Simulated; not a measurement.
Ionisation ladder of mendelevium, from Md44+ to Md65+. Each ion is in the ground configuration listed by NIST, and IE = E(next ion) - E(this ion). Calculated with a radial shooting solver on a logarithmic mesh with Libxc functionals: scalar-relativistic Kohn-Sham, BLYP, spin-polarised, spherical densities, finite nucleus; open shells are filled with parallel spins first (spin-orbit coupling, left out, can overturn this in heavy ions); Fermi nuclear charge, rms radius 5.89 fm (estimated from 0.836 A^(1/3) + 0.57 fm).

| species | configuration | IE, Delta-SCF (eV) | -e(HOMO) (eV) | HOMO | <r> HOMO (bohr) |
|---|---|---|---|---|---|
| Md44+ | [Kr] 4d10 4f11 | ? | 2194.6 | 4f down | 0.279 |
| Md45+ | [Kr] 4d10 4f10 | 2311.1 | 2272.7 | 4f down | 0.276 |
| Md46+ | [Kr] 4d10 4f9 | 2390.5 | 2351.7 | 4f down | 0.274 |
| Md47+ | [Kr] 4d10 4f8 | 2470.7 | 2431.5 | 4f down | 0.272 |
| Md48+ | [Kr] 4d10 4f7 | 2571.7 | 2531.5 | 4f up | 0.269 |
| Md49+ | [Kr] 4d10 4f6 | 2654.9 | 2614.3 | 4f up | 0.267 |
| Md50+ | [Kr] 4d10 4f5 | ? | 2698.0 | 4f up | 0.265 |
| Md51+ | [Kr] 4d10 4f4 | 2824.1 | 2782.6 | 4f up | 0.263 |
| Md52+ | [Kr] 4d10 4f3 | 2910.0 | 2868.2 | 4f up | 0.261 |
| Md53+ | [Kr] 4d10 4f2 | 2996.7 | 2954.5 | 4f up | 0.259 |
| Md54+ | [Kr] 4d10 4f1 | 3084.3 | 3041.7 | 4f up | 0.257 |
| Md55+ | [Kr] 4d10 | ? | 3516.4 | 4d | 0.278 |
| Md56+ | [Kr] 4d9 | 3634.8 | 3597.3 | 4d down | 0.276 |
| Md57+ | [Kr] 4d8 | 3716.3 | 3678.6 | 4d down | 0.275 |
| Md58+ | [Kr] 4d7 | 3798.0 | 3760.2 | 4d down | 0.274 |
| Md59+ | [Kr] 4d6 | 3879.9 | 3842.0 | 4d down | 0.272 |
| Md60+ | [Kr] 4d5 | 3983.6 | 3944.6 | 4d up | 0.271 |
| Md61+ | [Kr] 4d4 | 4068.0 | 4028.8 | 4d up | 0.270 |
| Md62+ | [Kr] 4d3 | 4152.7 | 4113.4 | 4d up | 0.268 |
| Md63+ | [Kr] 4d2 | ? | 4198.2 | 4d up | 0.267 |
| Md64+ | [Kr] 4d1 | 4322.7 | 4283.2 | 4d up | 0.266 |
| Md65+ | [Kr] | 4851.0 | 4813.4 | 4p | 0.267 |

Estimate the withheld Delta-SCF values.

Answer. Md44+: 2232.6 eV (NIST 2110); Md50+: 2739.1 eV (NIST 2680); Md55+: 3553.7 eV (NIST 3513); Md63+: 4237.6 eV (NIST 4286).

Run times: 23 timed runs behind this took 0.18 to 0.23 s of wall time each (median 0.22 s), on one thread (processor not recorded).
